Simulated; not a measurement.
All-electron atom: Ho in [Xe] 4f11 6s1 6p1 (not the ground configuration).

Method: scalar-relativistic Kohn-Sham, BLYP, spin-unpolarised, spherical densities, finite nucleus; Fermi nuclear charge, rms radius 5.2022 fm; computed with a radial shooting solver on a logarithmic mesh with Libxc functionals.

Energy parts (hartree):
total: -12615.9118
kinetic: 13641.8243
electron-nucleus: -30910.9084
Hartree: 4924.1960
exchange-correlation: -271.0237

Orbitals (lengths in bohr, moments of r in powers of bohr; r(90%) holds 90 % of the orbital's charge):
orbital,occ.,eigenvalue (hartree),<r>,<r^4>,r(90%)
1s,2,-2039.413,0.02074,9.254e-07,0.0376
2s,2,-341.1810,0.08810,0.0001447,0.136
2p,6,-302.3128,0.07806,0.0001094,0.127
3s,2,-76.22903,0.2299,0.005497,0.337
3p,6,-64.34885,0.2289,0.005792,0.342
3d,10,-49.26159,0.2078,0.004562,0.323
4s,2,-15.08676,0.5188,0.1344,0.745
4p,6,-11.17652,0.5501,0.1777,0.800
4d,10,-5.89303,0.5965,0.2795,0.897
4f,11,-0.16205,0.8541,4.147,1.50
5s,2,-1.89881,1.276,5.074,1.85
5p,6,-0.99793,1.521,11.16,2.25
5d,0,-0.07387,3.175,392.7,5.37
6s,1,-0.16739,3.903,484.0,5.80
6p,1,-0.05967,5.653,2333,8.58

The highest occupied level is 6p at -1.624 eV. The configuration is held as typed, so some empty levels lie below it. The electron density at the nucleus is 8.477e+05 e/bohr^3 (large components only). Summed over all electrons, <r^2> = 92.96 bohr^2, which gives a Langevin (diamagnetic) susceptibility term of -73.6 x 10^-6 cm^3/mol.

The calculation behind this took 0.2 s of wall time on one thread (processor not recorded).
